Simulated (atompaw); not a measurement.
Pseudopotential generation for Cl (Z = 17): PAW (atompaw), LDA (PW92), scalar-relativistic.

| Item | Value |
| --- | --- |
| Element | Cl |
| Generator | atompaw 4.2.0.5 |
| Type | PAW |
| Functional | LDA (PW92) |
| Relativity | scalar-relativistic |
| Frozen core | [Ne] |
| Valence charge | 7 |
| Reference configuration | 3s2 3p5 |
| Partial waves | 3s (bound); 3s channel at -1 Ry; 3p (bound); 3p channel at 0.2 Ry; 3d channel at 0.05 Ry |
| Local potential | troulliermartins scheme with l = 3 at -0.5 Ry, radius 1.05 bohr |
| Core correction | smooth core density matched at 0.90 bohr |
| Augmentation charge | sinc compensation charge, radius 1.15 bohr; PAW radius 1.35 bohr; waves and projectors: bloechl |

Q: Is a potential produced?

A: No. atompaw 4.2.0.5 stopped with "atompaw: The overlap operator has at least one negative eigenvalue!": the overlap operator built from these waves and projectors is not positive definite.

Time and hardware: the atompaw run behind this lasted 0.95 s of wall time on one thread (processor not recorded).
